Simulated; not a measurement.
Ra2.4+, 85.6 electrons, occupied as [Xe] 4f14 5d10 6s1.6 6p6 (fractional occupations, a model configuration). Method: Dirac Kohn-Sham, LDA (Slater exchange, Perdew-Wang correlation), spin-unpolarised, spherical densities, finite nucleus; Fermi nuclear charge, rms radius 5.7211 fm; computed with a radial shooting solver on a logarithmic mesh with Libxc functionals.

Spin-orbit splittings of the eigenvalues, e(l+1/2) - e(l-1/2), with zeta = 2 splitting/(2l+1) and mean radii in bohr:

| shell | occ. | splitting (eV) | zeta (eV) | <r> j=l-1/2 | <r> j=l+1/2 |
|---|---|---|---|---|---|
| 2p | 6 | 3072 | 2048 | 0.04923 | 0.05891 |
| 3p | 6 | 699.1 | 466.0 | 0.1481 | 0.1656 |
| 3d | 10 | 145.1 | 58.04 | 0.1432 | 0.1484 |
| 4p | 6 | 178.2 | 118.8 | 0.3431 | 0.3789 |
| 4d | 10 | 33.12 | 13.25 | 0.3780 | 0.3891 |
| 4f | 14 | 8.237 | 2.353 | 0.3850 | 0.3907 |
| 5p | 6 | 39.41 | 26.27 | 0.7672 | 0.8491 |
| 5d | 10 | 5.601 | 2.240 | 0.9776 | 1.009 |
| 6p | 6 | 6.102 | 4.068 | 1.868 | 2.092 |

Timing: the calculation behind this needed 0.16 s of wall time on one thread of Arm Neoverse V2. The host was shared with other jobs, which can slow a run.
